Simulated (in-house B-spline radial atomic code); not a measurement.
Inner levels of berkelium as electrons are removed. A shift is the extra binding of the orbital against the neutral atom ([Rn] 5f9 7s2). Computed with an all-electron radial atomic-structure program (B-spline basis): non-relativistic Hartree-Fock, average of the configuration, point nuclei.

This level leaves out relativity, spin-orbit splitting included, which matters for heavy ions.

```tsv
ion	configuration	shift of 1s (eV)	shift of 3d (eV)	shift of 3p (eV)	radius of 1s (bohr)	radius of 3d (bohr)	radius of 3p (bohr)	Σ<r²> (bohr²)	change of density at nucleus (bohr⁻³)
Bk54+	[Kr] 4d7	2803.69	2732.51	2708.13	0.015583	0.13014	0.15041	1.9944	277.4
Bk55+	[Kr] 4d6	2912.55	2829.5	2802.99	0.015583	0.13	0.15025	1.8818	377.52
Bk56+	[Kr] 4d5	3022.56	2927.35	2898.66	0.015583	0.12985	0.15008	1.7713	479.21
Bk57+	[Kr] 4d4	3133.72	3026.06	2995.12	0.015583	0.1297	0.14991	1.6629	582.43
Bk58+	[Kr] 4d3	3246.03	3125.62	3092.38	0.015583	0.12955	0.14974	1.5565	687.22
Bk59+	[Kr] 4d2	3359.5	3226.04	3190.43	0.015583	0.1294	0.14956	1.4521	793.54
Bk60+	[Kr] 4d1	3474.11	3327.31	3289.27	0.015583	0.12924	0.14938	1.3496	901.43
Bk61+	[Ar] 3d10 4s2 4p6	3589.88	3429.43	3388.9	0.015583	0.12909	0.1492	1.249	1010.86
Bk62+	[Ar] 3d10 4s2 4p5	3707.14	3528	3484.22	0.015583	0.12895	0.1492	1.1422	1125.98
Bk63+	[Ar] 3d10 4s2 4p4	3825.39	3627.21	3580.13	0.015583	0.12881	0.14907	1.0369	1242.47
Bk64+	[Ar] 3d10 4s2 4p3	3944.61	3727.08	3676.65	0.015582	0.12867	0.14893	0.93314	1360.35
Bk65+	[Ar] 3d10 4s2 4p2	4064.8	3827.59	3773.76	0.015582	0.12853	0.1488	0.83082	1479.63
Bk66+	[Ar] 3d10 4s2 4p1	4185.98	3928.75	3871.46	0.015581	0.12838	0.14866	0.72994	1600.29
Bk67+	[Ar] 3d10 4s2	4308.12	4030.55	3969.76	0.015581	0.12824	0.14852	0.63048	1722.34
Bk68+	[Ar] 3d10 4s1	4425.42	4130.91	4067.04	0.015581	0.12811	0.14839	0.5291	-1097.09
Bk69+	[Ar] 3d10	4543.58	4231.86	4164.87	0.015581	0.12797	0.14825	0.42902	-3964.84
Bk70+	[Ar] 3d9	4773.45	4411.86	4325.89	0.015581	0.12728	0.14763	0.40642	-3731.31
```

Time and hardware: 18 timed runs behind this needed 0.04 to 0.24 s of wall time each (median 0.07 s), on one thread (processor not recorded).
